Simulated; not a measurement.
C13H14O2S, SMILES CCc1ccc2c(c1)c(S(=O)(C)=O)ccc2. Heavy atoms are numbered as in [CH3:1][CH2:2][c:3]1[cH:4][cH:5][c:6]2[cH:7][cH:8][cH:9][c:10]([S:11]([CH3:12])(=[O:13])=[O:14])[c:15]2[cH:16]1.

Level of theory: PBE-D3(BJ)/def2-SVP.

Bond lengths of the relaxed neutral molecule (Å): C1–C2 1.537, C2–C3 1.511, C3–C4 1.427, C3–C16 1.391, C4–C5 1.384, C5–C6 1.426, C6–C7 1.425, C6–C15 1.444, C7–C8 1.385, C8–C9 1.419, C9–C10 1.389, C10–S11 1.813, C10–C15 1.436, S11–C12 1.811, S11–O13 1.483, S11–O14 1.483, C15–C16 1.425.

How do the bond lengths change in the relaxed cation? (An estimate is asked for; the answer gives what the named calculation found.)


```tsv
bond	neutral (Å)	cation (Å)
C1–C2	1.537	1.545
C2–C3	1.511	1.496
C3–C4	1.427	1.413
C3–C16	1.391	1.426
C4–C5	1.384	1.395
C5–C6	1.426	1.432
C6–C7	1.425	1.411
C6–C15	1.444	1.441
C7–C8	1.385	1.410
C8–C9	1.419	1.403
C9–C10	1.389	1.405
C10–S11	1.813	1.816
C10–C15	1.436	1.439
S11–C12	1.811	1.796
S11–O13	1.483	1.483
S11–O14	1.483	1.483
C15–C16	1.425	1.415
```
